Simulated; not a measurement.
All-electron atom: Np49+ in [Kr] 4d8.

All-electron calculation, Dirac Kohn-Sham, LB94 model potential, spin-unpolarised, spherical densities, finite nucleus; open shells fill j = l - 1/2 first; Fermi nuclear charge, rms radius 5.7436 fm. Program: a radial shooting solver on a logarithmic mesh with Libxc functionals.

Energy parts (Ry):
kinetic: 67794.9583
electron-nucleus: -133037.0054
Hartree: 11604.6914
(The LB94 potential has no energy functional, so no total or exchange-correlation energy is given.)

Orbitals (lengths in bohr, moments of r in powers of bohr; r(max) is where P^2 peaks; r(90%) holds 90 % of the orbital's charge):
orbital  occ.  eigenvalue (Ry)  r(90%)       <r^4>    r(max)  small-component weight
1s1/2       2        -8930.205  0.0249   1.843e-07  0.007966                1.31e-01
2s1/2       2        -1820.176  0.0879  0.00002481   0.04772                3.09e-02
2p1/2       2        -1765.065  0.0760  0.00001408   0.03389                3.11e-02
2p3/2       4        -1466.055  0.0897  0.00002710   0.04299                2.62e-02
3s1/2       2        -590.9068   0.212   0.0008492    0.1344                1.08e-02
3p1/2       2        -565.6015   0.203   0.0007143    0.1242                1.07e-02
3p3/2       4        -495.3084   0.228    0.001128    0.1419                9.36e-03
3d3/2       4        -454.9843   0.203   0.0007052    0.1090                9.20e-03
3d5/2       6        -440.7435   0.210   0.0008024    0.1137                8.85e-03
4s1/2       2        -262.7340   0.419     0.01343    0.2887                4.54e-03
4p1/2       2        -251.3888   0.417     0.01304    0.2830                4.48e-03
4p3/2       4        -229.3034   0.455     0.01859    0.3126                3.98e-03
4d3/2       4        -211.4685   0.447     0.01693    0.2958                3.83e-03
4d5/2       4        -207.0285   0.457     0.01855    0.3038                3.71e-03

The highest occupied level is 4d5/2 at -2816.8 eV. The density falls to 0.001 e/bohr^3 at r = 0.88 bohr. The electron density at the nucleus is 6.757e+06 e/bohr^3. Summed over all electrons, <r^2> = 2.163 bohr^2, which gives a Langevin (diamagnetic) susceptibility term of -1.71 x 10^-6 cm^3/mol.

Cost: the calculation behind this took 0.21 s (wall time) on one thread (processor not recorded).
